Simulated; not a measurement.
Calculated with an electronic-structure code (gas phase, PBE0-D4/def2-TZVP geometries, no zero-point term in ΔE). CCSD(T)/CBS is the MP2 limit (def2-TZVPP, def2-QZVPP) plus CCSD(T) − MP2 in def2-TZVPP, frozen cores. This one scheme is used for every species. DFT in def2-TZVPP. For Ge outer-core shells are correlated without core-valence functions, which leaves a few kJ/mol of doubt a bond. Scalar relativity is left out up to krypton. One conformer a species, not always the lowest.

Consider the silylene formation by 1,1-elimination: `C[SiH2][GeH2][SH]` → `[SH][GeH3]` + `C[SiH]`.

Task: Is it downhill or uphill in electronic energy at CCSD(T)/CBS, and by how much? (Estimate.)

Result: The calculation gave: Uphill: ΔE = +61.4 kcal/mol.

Task: What do these levels give: B2PLYP, PBE0, HF/def2-QZVPP, MP2/def2-QZVPP, HF/CBS(def2), CCSD/CBS(def2)? (An estimate is asked.)

Result: The calculation gave: B2PLYP 59.1, PBE0 62.5, HF/def2-QZVPP 54.2, MP2/def2-QZVPP 64.7, HF/CBS(def2) 54.2, CCSD/CBS(def2) 60.2 kcal/mol.

Largest T1 diagnostic among the species: 0.012.

In def2-TZVPP, CCSD(T) changes the Hartree–Fock value by +5.2 kcal/mol (the triples alone add +1.2 kcal/mol) and MP2 changes it by +9.4 kcal/mol. The D4 term adds +4.1 kcal/mol with B3LYP and +2.4 kcal/mol with PBE0; it sums over pairs of atoms, weighted by their polarisabilities, and B3LYP, whose exchange is more repulsive, gets the larger term.

B3LYP here is the variant with VWN-RPA as its local correlation; programs differ in this.

Wall-clock times of runs on species here (6 to 12 atoms): PBE0-D4/def2-TZVPP single point (3 runs), 0.9 to 5.5 s each on 2 to 4 threads; CCSD(T)/def2-TZVPP single point (3 runs), 4.3 s to 5.3 min each on 2 to 4 threads; MP2/def2-QZVPP single point (2 runs), 7.5 to 37 s each on 2 to 4 threads; CCSD(T)/def2-QZVPP single point, 3.9 min on 2 threads. The processor was Arm Neoverse V1 (where recorded). Some hosts were shared, so the times are rough. The program was a development build.
